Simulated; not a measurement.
`CN[SiH](N)N` and `CO[SiH](N)N` differ in one atom or group.

PBE0-D4/def2-TZVP geometries, multiplicity 1. Each molecule was computed in one conformer, which needn't be the lowest.

| property | `CN[SiH](N)N` |
| --- | --- |
| size of the dipole moment (ωB97M-V/def2-TZVPP) / D | 1.39 |
| HOMO energy (PBE/def2-TZVPP) / eV | -5.15 |
| size of the dipole moment (B3LYP/def2-TZVPP) / D | 1.36 |
| size of the dipole moment (PBE/def2-TZVPP) / D | 1.38 |
| LUMO energy (PBE0/def2-TZVPP) / eV | 1.10 |
| LUMO energy (ωB97M-V/def2-TZVPP) / eV | 2.45 |

Give the same properties after the change, and the shifts. (Estimate.)

The calculation gave: 
| property | `CO[SiH](N)N` | shift |
| --- | --- | --- |
| size of the dipole moment (ωB97M-V/def2-TZVPP) / D | 1.72 | 0.33 |
| HOMO energy (PBE/def2-TZVPP) / eV | -5.93 | -0.78 |
| size of the dipole moment (B3LYP/def2-TZVPP) / D | 1.70 | 0.34 |
| size of the dipole moment (PBE/def2-TZVPP) / D | 1.70 | 0.32 |
| LUMO energy (PBE0/def2-TZVPP) / eV | 0.96 | -0.14 |
| LUMO energy (ωB97M-V/def2-TZVPP) / eV | 2.34 | -0.11 |

With PBE0 the HOMO falls by 0.87 eV and the LUMO falls by 0.14 eV, so the gap widens by about 0.73 eV. PBE moves the HOMO by -0.78 eV and ωB97M-V by -0.93 eV. Dipoles are sizes alone; their direction can turn.

B3LYP here is the variant with VWN-RPA as its local correlation; programs differ in this.

Positive LUMOs are unbound, so they and the gaps depend on the basis.

Wall-clock times of runs on species here (13 to 14 atoms): PBE0-D4/def2-TZVPP single point (2 runs), 3.5 to 15 s each on 2 to 4 threads, plus one NVIDIA H100 GPU for one of the runs; PBE0-D4/def2-TZVP relaxation (2 runs), 34 to 76 s each on 2 to 4 threads, plus one NVIDIA H100 GPU for one of the runs. They ran on AMD EPYC 7R13 or Arm Neoverse V1. The hosts and some GPUs were shared, and the program was a development build.
